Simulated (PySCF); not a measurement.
Isomers of C3H11NOSi3.

All values: PBE0/pcSseg-1 (PySCF) at GFN2-xTB geometries, gas phase, one conformer each.

Question: Rank by the lowest Hirshfeld charge on any atom, highest value first.
A. `[CH3:1][SiH2:2][O:3][Si@H:4]1[CH:5]=[CH:6][SiH2:7][NH:8]1` with C1–Si2–O3–Si4 -4°, Si2–O3–Si4–C5 -53°
B. `[NH2:1][CH2:2][C@@H:3]1[SiH2:4][SiH2:5][SiH2:6][C:7]1=[O:8]` with H–N1–C2–C3 -151° and 89°, N1–C2–C3–Si4 30°, C2–C3–Si4–Si5 -87°, C3–Si4–Si5–Si6 -9°, Si4–Si5–Si6–C7 -12°, Si5–Si6–C7–O8 -126°
C. `[CH3:1][CH2:2][SiH2:3][Si@@H:4]([C:5]#[N:6])[O:7][SiH3:8]` with C1–C2–Si3–Si4 55°, C2–Si3–Si4–C5 44°
D. `[CH3:1][N:2]1[SiH2:3][C:4](=[O:5])[SiH2:6][C@H:7]1[SiH3:8]` with C1–N2–Si3–C4 -176°, N2–Si3–C4–O5 179°, Si3–C4–Si6–C7 -12°, C4–Si6–C7–Si8 -101°
E. `[CH2:1]=[CH:2][C:3](=[O:4])[SiH2:5][N:6]([SiH3:7])[SiH3:8]` with C1–C2–C3–O4 178°, C2–C3–Si5–N6 -178°, C3–Si5–N6–Si7 174°
F. `[CH3:1][NH:2][Si@@H:3]1[C:4](=[O:5])[SiH2:6][C@@H:7]1[SiH3:8]` with C1–N2–Si3–C4 170°, N2–Si3–C4–O5 83°, Si3–C4–Si6–C7 -9°, C4–Si6–C7–Si8 137°, N2–Si3–C7–Si6 98°

Answer: D (-0.213 e), B (-0.230 e), F (-0.288 e), C (-0.301 e), A (-0.335 e), E (-0.347 e).

Question: Rank by dipole moment, highest first.
A. `[CH3:1][SiH2:2][O:3][Si@H:4]1[CH:5]=[CH:6][SiH2:7][NH:8]1` with C1–Si2–O3–Si4 -4°, Si2–O3–Si4–C5 -53°
B. `[NH2:1][CH2:2][C@@H:3]1[SiH2:4][SiH2:5][SiH2:6][C:7]1=[O:8]` with H–N1–C2–C3 -151° and 89°, N1–C2–C3–Si4 30°, C2–C3–Si4–Si5 -87°, C3–Si4–Si5–Si6 -9°, Si4–Si5–Si6–C7 -12°, Si5–Si6–C7–O8 -126°
C. `[N:1]#[C:2][CH2:3][SiH2:4][CH2:5][SiH2:6][O:7][SiH3:8]` with C2–C3–Si4–C5 -177°, C3–Si4–C5–Si6 59°, Si4–C5–Si6–O7 176°
D. `[CH3:1][CH2:2][O:3][Si@H:4]([C:5]#[N:6])[SiH2:7][SiH3:8]` with C1–C2–O3–Si4 -171°, C2–O3–Si4–C5 -56°, O3–Si4–Si7–Si8 30°
E. `[CH3:1][CH2:2][SiH2:3][Si@@H:4]([C:5]#[N:6])[O:7][SiH3:8]` with C1–C2–Si3–Si4 55°, C2–Si3–Si4–C5 44°
F. `[CH3:1][N:2]1[SiH2:3][C:4](=[O:5])[SiH2:6][C@H:7]1[SiH3:8]` with C1–N2–Si3–C4 -176°, N2–Si3–C4–O5 179°, Si3–C4–Si6–C7 -12°, C4–Si6–C7–Si8 -101°

Answer: C (4.94 D), B (4.14 D), D (3.59 D), E (3.38 D), F (3.19 D), A (1.24 D).

Question: Rank by HOMO–LUMO gap, highest first.
A. `[CH3:1][SiH2:2][O:3][Si@H:4]1[CH:5]=[CH:6][SiH2:7][NH:8]1` with C1–Si2–O3–Si4 -4°, Si2–O3–Si4–C5 -53°
B. `[CH2:1]=[CH:2][C:3](=[O:4])[SiH2:5][N:6]([SiH3:7])[SiH3:8]` with C1–C2–C3–O4 178°, C2–C3–Si5–N6 -178°, C3–Si5–N6–Si7 174°
C. `[NH2:1][CH2:2][C@@H:3]1[SiH2:4][SiH2:5][SiH2:6][C:7]1=[O:8]` with H–N1–C2–C3 -151° and 89°, N1–C2–C3–Si4 30°, C2–C3–Si4–Si5 -87°, C3–Si4–Si5–Si6 -9°, Si4–Si5–Si6–C7 -12°, Si5–Si6–C7–O8 -126°
D. `[N:1]#[C:2][Si@H:3]([SiH3:4])[O:5][CH2:6][CH2:7][SiH3:8]` with C2–Si3–O5–C6 -55°, Si3–O5–C6–C7 177°, O5–C6–C7–Si8 179°
E. `[CH3:1][N:2]1[SiH2:3][C:4](=[O:5])[SiH2:6][C@H:7]1[SiH3:8]` with C1–N2–Si3–C4 -176°, N2–Si3–C4–O5 179°, Si3–C4–Si6–C7 -12°, C4–Si6–C7–Si8 -101°
F. `[N:1]#[C:2][CH2:3][SiH2:4][CH2:5][SiH2:6][O:7][SiH3:8]` with C2–C3–Si4–C5 -177°, C3–Si4–C5–Si6 59°, Si4–C5–Si6–O7 176°

Answer: F (8.43 eV), D (7.55 eV), A (6.65 eV), C (5.22 eV), B (4.94 eV), E (4.28 eV).

All values together:

```csv
SMILES,μ (D),HOMO (eV),LUMO (eV),lowest IAO charge (e),highest IAO charge (e),lowest Hirshfeld charge (e),highest Hirshfeld charge (e)
N#CC[SiH2]C[SiH2]O[SiH3],4.94,-8.57,-0.14,-0.889 (O),+1.024 (Si),-0.303 (O),+0.409 (Si)
C=CC(=O)[SiH2]N([SiH3])[SiH3],3.65,-7.35,-2.41,-1.028 (N),+0.818 (Si),-0.347 (N),+0.347 (Si)
CN[Si@@H]1C(=O)[SiH2][C@@H]1[SiH3],2.32,-6.03,-1.86,-0.950 (C),+0.947 (Si),-0.288 (C),+0.374 (Si)
N#C[Si@H]([SiH3])OCC[SiH3],3.46,-8.69,-1.14,-0.640 (O),+0.859 (Si),-0.215 (O),+0.373 (Si)
NC[C@@H]1[SiH2][SiH2][SiH2]C1=O,4.14,-6.53,-1.31,-0.560 (N),+0.478 (Si),-0.230 (O),+0.229 (Si)
CN1[SiH2]C(=O)[SiH2][C@H]1[SiH3],3.19,-6.14,-1.86,-0.532 (C),+0.810 (Si),-0.213 (O),+0.344 (Si)
CCO[Si@H](C#N)[SiH2][SiH3],3.59,-8.59,-1.37,-0.643 (O),+0.869 (Si),-0.212 (O),+0.369 (Si)
CC[SiH2][Si@@H](C#N)O[SiH3],3.38,-8.25,-1.30,-0.886 (O),+0.892 (Si),-0.301 (O),+0.402 (Si)
C[SiH2]O[Si@H]1C=C[SiH2]N1,1.24,-7.42,-0.77,-0.955 (N),+1.210 (Si),-0.335 (N),+0.438 (Si)
```

Conformers: `[N:1]#[C:2][CH2:3][SiH2:4][CH2:5][SiH2:6][O:7][SiH3:8]` with C2–C3–Si4–C5 -177°, C3–Si4–C5–Si6 59°, Si4–C5–Si6–O7 176°; `[CH2:1]=[CH:2][C:3](=[O:4])[SiH2:5][N:6]([SiH3:7])[SiH3:8]` with C1–C2–C3–O4 178°, C2–C3–Si5–N6 -178°, C3–Si5–N6–Si7 174°; `[CH3:1][NH:2][Si@@H:3]1[C:4](=[O:5])[SiH2:6][C@@H:7]1[SiH3:8]` with C1–N2–Si3–C4 170°, N2–Si3–C4–O5 83°, Si3–C4–Si6–C7 -9°, C4–Si6–C7–Si8 137°, N2–Si3–C7–Si6 98°; `[N:1]#[C:2][Si@H:3]([SiH3:4])[O:5][CH2:6][CH2:7][SiH3:8]` with C2–Si3–O5–C6 -55°, Si3–O5–C6–C7 177°, O5–C6–C7–Si8 179°; `[NH2:1][CH2:2][C@@H:3]1[SiH2:4][SiH2:5][SiH2:6][C:7]1=[O:8]` with H–N1–C2–C3 -151° and 89°, N1–C2–C3–Si4 30°, C2–C3–Si4–Si5 -87°, C3–Si4–Si5–Si6 -9°, Si4–Si5–Si6–C7 -12°, Si5–Si6–C7–O8 -126°; `[CH3:1][N:2]1[SiH2:3][C:4](=[O:5])[SiH2:6][C@H:7]1[SiH3:8]` with C1–N2–Si3–C4 -176°, N2–Si3–C4–O5 179°, Si3–C4–Si6–C7 -12°, C4–Si6–C7–Si8 -101°; `[CH3:1][CH2:2][O:3][Si@H:4]([C:5]#[N:6])[SiH2:7][SiH3:8]` with C1–C2–O3–Si4 -171°, C2–O3–Si4–C5 -56°, O3–Si4–Si7–Si8 30°; `[CH3:1][CH2:2][SiH2:3][Si@@H:4]([C:5]#[N:6])[O:7][SiH3:8]` with C1–C2–Si3–Si4 55°, C2–Si3–Si4–C5 44°; `[CH3:1][SiH2:2][O:3][Si@H:4]1[CH:5]=[CH:6][SiH2:7][NH:8]1` with C1–Si2–O3–Si4 -4°, Si2–O3–Si4–C5 -53°.

Run times: 9 timed runs behind this (PBE0/pcSseg-1 NMR shielding; inputs of 19 atoms) needed 39 s to 2.2 min of wall time each (median 55 s), on one thread of various AMD EPYC, Arm Neoverse and Intel Xeon processors (where recorded). Some hosts were shared with other jobs, which can slow a run.
